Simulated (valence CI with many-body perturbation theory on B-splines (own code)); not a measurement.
Values are calculated unless marked as measured or tabulated.
## Mt⁷⁸⁺: what each term of the Hamiltonian does

Level of theory: valence CI with perturbative core correlation (CI+MBPT): three valence electrons over a frozen Dirac-Fock core [Ar] 3d10, radial functions for each j: 11 s, 11 p, 9 d, 7 f, 5 g, 2 h, 1 i, with the one-electron correlation potential Σ1 (screened to all orders), the two-electron term Σ2, the three-electron term Σ3, Breit, model QED; selected single and double excitations, second order for the rest (own B-spline code, finite nucleus).

The last digits are not significant, and no measured levels were compared; by estimate large intervals hold to a few tenths of a per cent, small ones and those within an open d or f shell to about a per cent.

Each rung adds one term. CI alone is the Dirac-Coulomb CI over the frozen core; QED comes last and gives the full result, which names the levels. Energies are above (4s^2 4p1/2) J=1/2 on the same rung, in × 10³ cm⁻¹.

Levels are named by their leading jj configuration (3d3/2^4 stands for four electrons in 3d with j = 3/2), which in mixed levels can hold well under half, so a name can repeat and another be missing. Letters in brackets count levels of one name in rising energy.

| Level | CI alone | Σ1 | Σ2 | Σ3 | Breit | QED | Full |
| --- | --- | --- | --- | --- | --- | --- | --- |
| (4s 4p1/2^2) J=1/2 | 1632.3 | -2.41 | -0.81 | +0.10 | +46.26 | -44.77 | 1630.7 |
| (4s^2 4p3/2) J=3/2 | 6681.8 | +6.79 | +3.00 | +0.04 | -71.23 | +0.12 | 6620.5 |
| (4s 4p1/2 4p3/2) J=3/2 [a] | 8101.9 | +4.37 | +7.82 | +0.29 | -26.10 | -44.28 | 8044.0 |
| (4s 4p1/2 4p3/2) J=5/2 | 8234.2 | +4.39 | +4.53 | +0.22 | -29.12 | -44.28 | 8170.0 |
| (4s 4p1/2 4p3/2) J=3/2 [b] | 8391.3 | +4.32 | -0.25 | +0.08 | -29.26 | -43.02 | 8323.2 |
| (4s 4p1/2 4p3/2) J=1/2 | 8418.2 | +4.41 | -3.74 | +0.12 | -26.32 | -44.34 | 8348.3 |
| (4s^2 4d3/2) J=3/2 | 9102.6 | +3.02 | -6.34 | +0.04 | -72.87 | -15.91 | 9010.6 |
| (4p1/2^2 4p3/2) J=3/2 | 10017 | +1.93 | -2.09 | +0.22 | +16.24 | -87.07 | 9946.1 |
| (4s^2 4d5/2) J=5/2 | 10308 | +5.29 | -4.01 | +0.06 | -92.59 | -12.12 | 10204 |
| (4s 4p1/2 4d3/2) J=3/2 [a] | 10392 | +0.51 | +5.72 | +0.32 | -27.99 | -59.48 | 10311 |
| (4s 4p1/2 4d3/2) J=5/2 | 10521 | +0.51 | +3.15 | +0.23 | -31.57 | -58.94 | 10434 |
| (4s 4p1/2 4d3/2) J=1/2 | 10708 | +0.54 | -5.68 | +0.10 | -28.41 | -58.94 | 10616 |
| (4s 4p1/2 4d3/2) J=3/2 [b] | 10749 | +0.61 | -6.26 | +0.04 | -28.25 | -59.86 | 10656 |
| (4s 4p1/2 4d5/2) J=5/2 [a] | 11742 | +2.87 | +0.92 | +0.23 | -47.26 | -56.40 | 11642 |
| (4s 4p1/2 4d5/2) J=7/2 | 11850 | +2.92 | -1.51 | +0.23 | -51.56 | -56.07 | 11744 |
| (4s 4p1/2 4d5/2) J=5/2 [b] | 11928 | +2.89 | -2.58 | +0.01 | -48.56 | -56.37 | 11824 |
| (4s 4p1/2 4d5/2) J=3/2 | 11948 | +2.88 | -4.73 | +0.10 | -45.87 | -56.84 | 11843 |
| (4p1/2^2 4d3/2) J=3/2 | 12260 | -1.88 | -1.55 | +0.20 | +17.54 | -103.37 | 12170 |
| (4s^2 4f5/2) J=5/2 | 12705 | +4.40 | -3.96 | -0.27 | -101.35 | -15.40 | 12589 |

The middle columns are the shifts that each term adds.

Question: How does the ionisation energy move along the ladder, and which term matters most?

Answer: CI alone 7163.6, + Σ1 7166.3, + Σ2 7166.8, + Σ3 7166.7, + Breit 7151.1, + QED 7149.6 eV. The largest step is Breit, -15.6 eV. NIST lists 7150 ± 120 eV (theoretical).

Time and hardware: the calculation behind this needed 2 min of wall time on one thread of Arm Neoverse V1. The host was shared with other jobs, which can slow a run.
